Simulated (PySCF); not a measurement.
Structure problem from calculated spectra and properties.

Formula: C7H11N.

| Quantity | Value |
| --- | --- |
| Polarisability | 89.2 au [CAM-B3LYP/def2-SVPD] |
| UV, first state | lowest singlet excitation: 4.80 eV (258 nm, f = 0.003) [TDDFT CAM-B3LYP/def2-SVPD] |
| Rotational structure | rotational constants A, B, C: 4.100, 1.316, 1.085 GHz [GFN2-xTB] |
| UV, strongest line | among the 8 lowest singlet transitions: S7 at 7.37 eV (168 nm, f = 0.169) [TDDFT CAM-B3LYP/def2-SVPD] |
| 13C NMR | chemical shifts (computed TMS as zero) by class: 172.7 (1 C), 160.1 (1 C), 115.5 (1 C), 42.9 (1 C), 42.4 (1 C), 30.1 (1 C), 23.6 (1 C) ppm [GIAO PBE0/pcSseg-1] |
| Dipole | 2.11 D [CAM-B3LYP/def2-SVPD] |

Gas-phase values; electronic properties from PySCF, density fitting. Levels stand in brackets. The structure is a single GFN2-xTB conformer in the gas phase; no vibrational or solvent corrections. Each NMR value is the plain mean over a class of atoms that symmetry, rotation or inversion makes alike.

**Question.** What is the compound? Reason from the data.

**Answer.** Numbering: `[CH2:1]=[C:2]1[CH2:3][CH2:4][C@H:5]1/[CH:6]=[N:7]\[CH3:8]`. Its formula, C7H11N, gives 3 degrees of unsaturation: 1 ring and 2 π bonds in the structure found. 7 carbons fall into 7 classes; from least to most shielded: imine carbon [C6] (172.7 ppm), fully substituted alkene carbon [C2] (160.1 ppm), terminal =CH2 carbon [C1] (115.5 ppm), N-methyl carbon [C8] (42.9 ppm), allylic carbon [C5] (42.4 ppm), allylic carbon [C3] (30.1 ppm), four-membered-ring carbon [C4] (23.6 ppm). The optimised geometry has point group C1 and is an asymmetric top. Structure: `C=C1CC[C@H]1/C=N\C`. Computed isomers that give other values at the same levels: `N#CC1CCCCC1` (rotational constant A: 3.041 GHz; this holds for the one conformer computed); `C=C/C=C(/C=C)CN` (13C chemical shifts (computed TMS as zero) by class: 148.4 (1 C), 146.5 (1 C), 140.1 (1 C), 139.9 (1 C), 126.5 (1 C), 126.3 (1 C), 43.7 (1 C) ppm); `C(=C\[C@H]1CN1)/C1CC1` (13C chemical shifts (computed TMS as zero) by class: 142.9 (1 C), 141.0 (1 C), 32.8 (1 C), 26.9 (1 C), 18.8 (1 C), 9.2 (1 C), 9.1 (1 C) ppm). The assignments are read from this structure; whether some other isomer fits the data as well wasn't checked. The mirror image fits equally.

The values belong to the conformer `[CH2:1]=[C:2]1[CH2:3][CH2:4][C@H:5]1/[CH:6]=[N:7]\[CH3:8]`: C4–C5–C6–N7 -81°.

Wall-clock times with 19 atoms in the input: PBE0/pcSseg-1 NMR shielding (3 runs), 23 to 46 s each; TDDFT CAM-B3LYP/def2-SVPD, 66 s; TDDFT PBE0/def2-SVPD, 94 s. They ran on one thread of Arm Neoverse V1 or Intel Xeon Platinum 8375C (where recorded). Each time covers all that its run computed. Some hosts were shared with other jobs.
